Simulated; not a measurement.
Valence configurations of the americium ion Am+ (all share [Rn]). Method: Dirac Kohn-Sham, PBE, spin-unpolarised, spherical densities, finite nucleus; open shells are shared between the two j in proportion to 2j + 1; Fermi nuclear charge, rms radius 5.9048 fm; computed with a radial shooting solver on a logarithmic mesh with Libxc functionals. Energies are relative to 5f7 7s1; eigenvalues in eV.

valence	E (eV)	e(5f5/2)	e(5f7/2)	e(6d3/2)	e(6d5/2)	e(7p1/2)
5f7 7s1	0.000	-9.361	-8.200	-	-	-
5f7 6d0.5 7s0.5	1.155	-8.833	-7.676	-6.741	-6.205	-
5f6.5 6d0.5 7s1	1.248	-11.082	-9.876	-7.693	-7.079	-
5f8	1.725	-5.536	-4.472	-	-	-
5f7.5 6d0.5	1.808	-6.857	-5.747	-5.902	-5.438	-
5f6.5 7s1 7p0.5	2.310	-12.417	-11.205	-	-	-6.658
5f7 6d1	2.347	-8.349	-7.194	-6.420	-5.904	-
5f6 6d1 7s1	3.082	-12.878	-11.628	-8.289	-7.616	-
5f6 7s1 7p1	5.810	-15.643	-14.381	-	-	-7.462
5f5 7s1 7p2	16.759	-22.446	-21.086	-	-	-8.943

NIST lists [Rn] 5f7 7s1 as the ground configuration; this level of theory agrees among the configurations tried. The energies are those of spherical spin-averaged densities, not of single terms.

Time and hardware: 10 timed runs behind this needed 0.22 to 0.25 s of wall time each (median 0.25 s), on one thread (processor not recorded).
